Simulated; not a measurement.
Consider the redistribution: `S[SiH]1CN1` + `CO[SiH2][GeH3]` → `[GeH3][SiH]1CN1` + `CO[SiH2]S`.

Computed with an electronic-structure code on PBE0-D4/def2-TZVP structures; ΔE is electronic, products minus reactants. CBS: MP2 limit from def2 TZ/QZ plus the TZ coupled-cluster correction, frozen cores. This one scheme is used for every species. DFT in def2-TZVPP. For Ge outer-core shells are correlated without core-valence functions, which leaves a few kJ/mol of doubt a bond. Scalar relativity is left out up to krypton. Each species was taken in one conformer, which may not be the lowest.

`S[SiH]1CN1`:

```xyz
9

S     0.091   -1.048   -2.292
Si   -0.392    0.226   -0.674
C     0.589    0.557    0.830
N    -0.540   -0.435    0.886
H     0.810   -1.881   -1.519
H    -1.312    1.261   -1.192
H     1.568    0.128    1.030
H     0.436    1.509    1.339
H    -1.250   -0.318    1.591
```

`CO[SiH2][GeH3]`:

Z-matrix (Å, degrees):
```
C
O 1 1.408
H 1 1.091 2 108.2
H 1 1.096 2 111.6 3 119.2
H 1 1.096 2 111.6 3 -119.3
Si 2 1.646 1 122.8 3 177.1
Ge 6 2.388 2 112.4 1 62.4
H 6 1.483 2 106.0 1 -176.9
H 6 1.493 2 110.4 1 -58.5
H 7 1.540 6 111.7 2 -61.8
H 7 1.538 6 111.6 2 59.1
H 7 1.539 6 109.8 2 179.0
```

`[GeH3][SiH]1CN1`:

```xyz
11

Ge   -1.683   -0.537   -1.026
Si    0.328   -0.545    0.218
C     1.512    0.858    0.291
N     0.506    0.735    1.378
H    -1.526   -1.382   -2.302
H    -2.029    0.906   -1.421
H    -2.841   -1.124   -0.202
H     0.897   -1.881    0.536
H     1.410    1.757   -0.313
H     2.547    0.621    0.536
H     0.880    0.593    2.305
```

`CO[SiH2]S`:

Cartesian coordinates in Å:
```
C 0.193 -1.656 -0.188
O 0.009 -0.478 0.566
Si 0.207 1.018 -0.072
S -0.461 2.482 1.308
H -0.164 -2.499 0.405
H -0.371 -1.628 -1.128
H 1.252 -1.818 -0.421
H -0.547 1.094 -1.352
H 1.639 1.335 -0.307
H -1.757 2.149 1.188
```

| level | ΔE (eV) |
| --- | --- |
| PBE0-D4 | -0.06 |
| ωB97X-V | -0.05 |
| CCSD/def2-TZVPP | -0.07 |
| CCSD/CBS(def2) | -0.06 |

Q: What does CCSD(T)/CBS give? (An estimate is asked.)

A: Computed: -0.07 eV. The listed levels differ from it by 0.01, 0.02, 0.00, 0.01 eV.

Largest T1 diagnostic among the species: 0.013.

CCSD(T)/CBS has its own doubt, a few kJ/mol and more with outer-core shells, so smaller differences from it don't rank the levels.

Wall times of runs on species here (9 to 12 atoms): PBE0-D4/def2-TZVPP single point (4 runs), 3.6 to 3.9 s each on 2 to 4 threads; wB97X-V/def2-TZVPP single point (4 runs), 8.5 to 11 s each on 2 to 4 threads; PBE0-D4/def2-TZVP relaxation (4 runs), 9 to 56 s each on 2 to 4 threads, plus one NVIDIA H100 GPU for one of the runs; CCSD(T)/def2-TZVPP single point (4 runs), 2 s to 3.8 min each on 2 to 4 threads, plus one NVIDIA H100 GPU for one of the runs; PBE0-D4/def2-TZVP vibrational analysis (3 runs), 42 s to 3.2 min each on 2 to 4 threads, plus one NVIDIA H100 GPU for one of the runs. They ran on various AMD EPYC, Arm Neoverse and Intel Xeon processors. The hosts and some GPUs were shared, and the program was a development build.
